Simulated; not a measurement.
Input for the program:
Input:
```yaml
crystal:
  periodic: [false, false, false]
  atoms:
    - {symbol: C, position_ang: [1.48255365, 0.65932309, -0.01655837]}
    - {symbol: C, position_ang: [-0.03154429, 0.78395239, 0.00248490]}
    - {symbol: S, position_ang: [-0.84471660, -0.82371473, 0.00823708]}
    - {symbol: H, position_ang: [-0.37104627, 1.31200621, 0.89543533]}
    - {symbol: H, position_ang: [-0.39297317, 1.31674827, -0.87896880]}
    - {symbol: H, position_ang: [1.93395512, 1.64948226, -0.01949031]}
    - {symbol: H, position_ang: [1.83064329, 0.11841436, 0.86042594]}
    - {symbol: H, position_ang: [1.80883038, 0.12313177, -0.90475459]}
basis:
  gaussian:
    orbitals: cc-pV_D+d_Z.json
hamiltonian:
  xc: b3lyp
magnetization: {spin_polarized: true, initial_magnetization: 1}
```
The basis file holds cc-pV(D+d)Z in the JSON format of the Basis Set Exchange.

**Question.** Estimate the total energy that B3LYP/cc-pV(D+d)Z returns for this input.

**Answer.** -477.3950 Eh

**Question.** Give the number of basis functions at the level B3LYP/cc-pV(D+d)Z.

**Answer.** 76

**Question.** What <S^2> does B3LYP/cc-pV(D+d)Z give?

**Answer.** 0.753
